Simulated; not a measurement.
Reactions of `[SiH3]N=C1C[SiH2]1`.

Gas-phase electronic energies from the program, PBE0-D4/def2-TZVP geometries. CCSD(T)/CBS adds triple-zeta CCSD(T) − MP2 to the extrapolated MP2 energy (def2 sets, frozen cores). This one scheme is used for every species, atoms too. Double bonds are as drawn, so ΔE can hold a change between cis and trans. DFT in def2-TZVPP. B3LYP here is the variant with VWN-RPA as its local correlation; programs differ in this. Open shells (•) are unrestricted, without spin–orbit coupling. Spin–orbit coupling would lower the free atoms: a little for C, Si. def2 core potentials past Kr. Bonds to As, Sb are less sure, by a few kJ/mol each and by 10 to 20 or more in all where they break to atoms, as the def2 sets lack core-valence functions. Scalar relativity is left out up to krypton. One conformer a species, not always the lowest.

```csv
reaction,PBE0-D4 (kJ/mol),PBE-D4 (kJ/mol),B3LYP-D4 (kJ/mol)
`[SiH3]/N=C1\C[SiH2]1` + `C[SiH2]N` → `C[SiH2]N[SiH3]` + `N=C1C[SiH2]1`,-20,-17,-19
`[SiH3]/N=C1\C[SiH2]1` → `N=C1C[SiH2]1` + `[SiH2]`,279,271,269
`[SiH3]/N=C1\C[SiH2]1` + `N[SiH3]` → `[SiH3]N[SiH3]` + `N=C1C[SiH2]1`,-18,-15,-17
`[SiH3]/N=C1\C[SiH2]1` + `NCCO` → `OCCN[SiH3]` + `N=C1C[SiH2]1`,-10,-9,-9
`[SiH3]/N=C1\C[SiH2]1` + `[OH][SbH2]` → `[SiH3][O][SbH2]` + `N=C1C[SiH2]1`,-58,-52,-62
`[SiH3]/N=C1\C[SiH2]1` → 2 C• + 7 H• + N• + 2 Si•,4194,4269,4203
`[SiH3]/N=C1\C[SiH2]1` + `O[AsH2]` → `[SiH3]O[AsH2]` + `N=C1C[SiH2]1`,-52,-47,-56
`[SiH3]/N=C1\C[SiH2]1` + `[AlH2][CH]1C[SiH2]1` → `[AlH2][C@@H]1[SiH2][C@H]1[SiH3]` + `N=C1C[SiH2]1`,19,20,25
```

Task: Give the CCSD(T)/CBS values in the same order. (Best estimate.)

Result: The calculation gave: -23, 270, -21, -10, -65, 4183, -58, 19 kJ/mol.

Largest T1 diagnostic: 0.014, for `[SiH3]/N=C1\C[SiH2]1`.

Wall-clock times of runs on species here (3 to 14 atoms): PBE-D4/def2-TZVPP single point (15 runs), 0.3 to 7.5 s each; B3LYP-D4/def2-TZVPP single point (15 runs), 0.3 to 14 s each; PBE0-D4/def2-TZVP relaxation (15 runs), 1.3 s to 1.7 min each; PBE0-D4/def2-TZVP vibrational analysis (13 runs), 0.9 s to 4.9 min each. They ran on 2 to 4 threads of various Arm Neoverse and Intel Xeon processors (where recorded). Some hosts were shared, and the program was a development build.
